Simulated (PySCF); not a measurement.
C3H5GeNO, SMILES C1=[N][Ge@@H]([CH]=C)[O]1. Geometry optimised at PBE-D3(BJ)/def2-SVP. The structure was generated by enumeration; whether it is a known compound was not checked. Other conformers were not sampled.

Method: PBE-D3(BJ)/def2-SVP (PySCF 2.14.0).

Harmonic wavenumbers (cm⁻¹): 85, 112, 158, 290, 414, 442, 493, 508, 564, 598, 705, 869, 951, 959, 964, 992, 1119, 1217, 1243, 1360, 1546, 1609, 2075, 3034, 3055, 3093, 3155. Rotational constants (GHz): 4.614, 2.167, 1.815; symmetry number 1.

Task: Work out the zero-point energy and the ideal-gas rigid-rotor harmonic-oscillator thermochemistry at 298.15 K and 1 atm.

Result: ZPE = ½ Σ hcν = ½ × 31612 cm⁻¹ = 189.08 kJ/mol. H − E(el) = 210.29 kJ/mol. Entropy in J/(mol K): translation 170.70, rotation 114.11, vibration 67.46, total 352.27. G − E(el) = 105.26 kJ/mol. Cp = 112.14 J/(mol K). Modes under 150 cm⁻¹ make the vibrational entropy uncertain.
